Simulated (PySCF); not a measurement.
# Bi(V) with different ligands

Computed with PySCF 2.14.0, r2SCAN, def2-SVP on the ligands, density fitting, scalar-relativistic core potentials, no spin-orbit coupling, vacuum. The metal has def2-SVP with ECP60. Each complex is relaxed within the symmetry of a template of the same shape. Distances are means of the shortest metal–ligand contacts, charges and spins Mulliken's; removal energies are rigid, with the ligand's formal charge and no counterpoise, so too large; for an anion taken off a cation in vacuum most of it is the attraction of opposite charges, and multiply charged cations can part far more cheaply with an electron moved from ligand to metal. Ligands: NC cyanide bound by N.

| complex | point group | M–first ligand (Å) | charge on M (e) | HOMO–LUMO gap (eV) | removal of one first-named ligand (eV) | unstable modes (below −25 cm⁻¹) |
| --- | --- | --- | --- | --- | --- | --- |
| [Bi(NC)3]2+ | D3h | 2.249 | 1.79 | 0.64 | – | not given |
| [BiH3]2+ | D3h | 1.776 | 1.23 | 4.83 | 28.54 | not given |

What does the calculation give for [BiF3]2+?

point group: C2v, M–first ligand (Å): 1.978, charge on M (e): 2.18, HOMO–LUMO gap (eV): 1.92, removal of one first-named ligand (eV): 28.16, unstable modes (below −25 cm⁻¹): not given.
```xyz
4

Bi   -0.0415   -0.0001    0.0000
F     1.9368   -0.0017    0.0000
F    -0.9459    1.7591    0.0000
F    -0.9494   -1.7574    0.0000
```

Released from the template's symmetry along a force that breaks it: [BiF3]2+. One start shape was tried for each, so a minimum needn't be the lowest isomer. Small gap, closed shell not tested for a spin-broken solution: [Bi(NC)3]2+.

Cost: 8 timed runs behind this (inputs of 4 to 7 atoms) took 0.4 s to 6 min of wall time each (median 8.1 s), on 2 threads of various Arm Neoverse and Intel Xeon processors. The hosts were shared with other jobs, which can slow a run.
